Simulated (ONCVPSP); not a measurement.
# Ge: ONCV pseudisation with PBE, scalar-relativistic reference atom.

- Element: germanium
- Generator: ONCVPSP 4.0.1
- Type: optimised norm-conserving Vanderbilt (ONCV)
- Functional: PBE
- Relativity: scalar-relativistic
- Frozen core: [Ar] 3d10
- Valence charge: 4
- Reference configuration: 4s2 4p2
- Partial waves: 4s: rc 1.85 bohr, ncon 3, nbas 6, qcut 3.1 1/bohr, 2 projectors, debl 3.5 Ha; 4p: rc 1.60 bohr, ncon 4, nbas 8, qcut 4.4 1/bohr, 2 projectors, debl 0.6 Ha; d scattering state at 0.28 Ha: rc 1.50 bohr, ncon 4, nbas 7, qcut 5.5 1/bohr, 2 projectors, debl 3.9 Ha
- Local potential: polynomial inside 1.45 bohr (lpopt 4, dvloc0 2 Ha)
- Core correction: none

All-electron outer shells of the reference configuration (PBE, scalar-relativistic, ld1.x):

| shell | level (eV) | outermost node (bohr) | outermost maximum (bohr) |
| --- | --- | --- | --- |
| 3p | -115.62 | 0.23 | 0.54 |
| 3d | -29.31 | – | 0.50 |
| 4s | -11.73 | 0.77 | 1.75 |
| 4p | -3.90 | 0.82 | 2.22 |

Problem. Does this generation succeed?

Solution. No. ONCVPSP 4.0.1 stopped with "optimize: ERROR ps0norm > uunorm, code will stop": the continuity conditions at rc already need more norm inside rc than the all-electron wave has, so norm conservation cannot be met. It happened in the d channel.

The ONCVPSP run behind this lasted 0.87 s of wall time on one thread (processor not recorded).
